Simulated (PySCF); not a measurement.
The same groups moved round the core (n-butane trifluoromethyl+silyl). All species are isolated molecules in the gas phase. One relaxed conformer stands for each flexible species; it need not be the lowest. Strings in code marks are SMILES.

Excitations are Tamm–Dancoff values on a coarser integration grid. The basis has no diffuse functions, so Rydberg states are missing or too high.

A: `C[C@@H]([SiH3])CCC(F)(F)F` (Si–C–C–C torsion -63°, C–C–C–C torsion -176°)
B: `FC(F)(F)CCCC[SiH3]`
C: `C(C(F)(F)F)[C@H]([SiH3])CC` (C–C–C–Si torsion -63°, Si–C–C–C torsion -64°)
D: `CCC[C@@H]([SiH3])C(F)(F)F` (C–C–C–C torsion 176°, C–C–C–Si torsion 59°)

Q: Put the candidates in order of HOMO, lowest first, for M06-2X/def2-TZVP // B3LYP-D3(BJ)/def2-SVP run with PySCF 2.14.0.

A: D (-10.18 eV), B (-9.86 eV), C (-9.65 eV), A (-9.58 eV)
